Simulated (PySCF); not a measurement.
Several orderings of computed values.

Each SMILES stands for a single optimised conformer of the isolated species, non-relativistic unless stated; the electronic structure was computed with PySCF and density fitting.

Dipoles, sizes and rotational constants follow the conformer. The torsions of the flexible species, by atom-mapped SMILES:
- `[CH3:1][C@@H:2]([CH2:3][C:4]#[N:5])[SiH2:6][Cl:7]`: C1–C2–C3–C4 64°, C1–C2–Si6–Cl7 -179°
- `[CH2:1]=[CH:2][CH2:3][Si@H:4]([Cl:5])[N:6]=[CH2:7]`: C1–C2–C3–Si4 110°, C2–C3–Si4–Cl5 -172°, C3–Si4–N6–C7 -118°
- `[CH3:1][O:2][c:3]1[cH:4][cH:5][cH:6][n+:7]([S-:8])[n:9]1`: C1–O2–C3–C4 180°
- `[CH3:1][CH2:2][S:3][S:4][CH3:5]`: C1–C2–S3–S4 -66°, C2–S3–S4–C5 -90°
- `[CH2:1]=[CH:2][Si@H:3]([F:4])[C:5](=[CH2:6])[O:7][SiH3:8]`: C1–C2–Si3–F4 165°, C2–Si3–C5–C6 117°, Si3–C5–O7–Si8 169°
- `[CH3:1][C:2](=[O:3])[c:4]1[s:5][n:6][n:7][c:8]1[CH3:9]`: C1–C2–C4–S5 0°

The conformers of `F[C@@]12[C@H]3C=C[C@@H]1[C@@H]2C=C3` aren't listed.

Question: Rank by HOMO–LUMO gap, highest first (PBE0/def2-SVPD at GFN2-xTB geometries).
A. `C[C@@H](CC#N)[SiH2]Cl`
B. `ClC(C)(C)F`
C. `F[C@@]12[C@H]3C=C[C@@H]1[C@@H]2C=C3`
D. `C=CC[Si@H](Cl)N=C`

Answer: B (9.12 eV), A (8.62 eV), C (6.50 eV), D (6.00 eV).

Question: Rank by dipole moment, highest first (PBE0/def2-SVPD at GFN2-xTB geometries).
A. `CC(C)(F)Cl`
B. `N#Cc1sc(=S)sc1Cl`
C. `C[C@@H](CC#N)[SiH2]Cl`
D. `C=CC[Si@H](Cl)N=C`
E. `c1ccc(OC)n[n+]1[S-]`

Answer: E (4.58 D), C (3.95 D), A (2.52 D), D (2.34 D), B (2.02 D).

Question: Rank by lowest singlet excitation, highest first (TDDFT PBE0/def2-SVPD at GFN2-xTB geometries).
A. `N#Cc1sc(=S)sc1Cl`
B. `F[C@@]12[C@H]3C=C[C@@H]1[C@@H]2C=C3`
C. `C=CC[Si@H](Cl)N=C`
D. `COc1ccc[n+]([S-])n1`
E. `C[C@@H](CC#N)[SiH2]Cl`

Answer: E (7.30 eV), B (5.52 eV), C (3.93 eV), A (3.00 eV), D (2.43 eV).

Question: By how much do the two ends of that ranking differ?

Answer: By 4.87 eV, between `C[C@@H](CC#N)[SiH2]Cl` and `COc1ccc[n+]([S-])n1`.

Question: Rank by smallest rotational constant, highest first (GFN2-xTB).
A. `COc1ccc[n+]([S-])n1`
B. `CCSSC`
C. `C=C[Si@H](F)C(=C)O[SiH3]`
D. `CC(C)(F)Cl`
E. `s1c(C(C)=O)c(C)nn1`

Answer: D (3.047 GHz), B (1.733 GHz), E (0.862 GHz), A (0.769 GHz), C (0.675 GHz).

Question: Give the two extremes of that set in cm⁻¹.

Answer: `C=C[Si@H](F)C(=C)O[SiH3]`: 0.0225 cm⁻¹; `CC(C)(F)Cl`: 0.1016 cm⁻¹.

Question: Rank by lowest triplet excitation (Tamm–Dancoff), lowest first (TDA PBE0/def2-SVPD at GFN2-xTB geometries).
A. `F[C@@]12[C@H]3C=C[C@@H]1[C@@H]2C=C3`
B. `C[C@@H](CC#N)[SiH2]Cl`
C. `C=CC[Si@H](Cl)N=C`
D. `N#CC1=C(Cl)SC(=S)S1`
E. `CC(C)(F)Cl`
F. `CCSSC`

Answer: D (2.44 eV), C (3.30 eV), A (3.87 eV), F (4.28 eV), B (6.41 eV), E (6.64 eV).

Question: By how much do the two ends of that ranking differ?

Answer: By 4.20 eV, between `CC(C)(F)Cl` and `N#Cc1sc(=S)sc1Cl`.

Question: Rank by static isotropic polarisability, highest first (PBE0/def2-SVPD at GFN2-xTB geometries).
A. `C[C@@H](CC#N)[SiH2]Cl`
B. `F[C@@]12[C@H]3C=C[C@@H]1[C@@H]2C=C3`
C. `COc1ccc[n+]([S-])n1`
D. `CC(C)(F)Cl`

Answer: C (112.1 au), A (87.8 au), B (79.9 au), D (53.3 au).

Cost: 9 timed runs behind this (inputs of 9 to 17 atoms) took 18 s to 2 min of wall time each (median 70 s), on one thread of various Arm Neoverse and Intel Xeon processors (where recorded). Some hosts were shared with other jobs, which can slow a run.
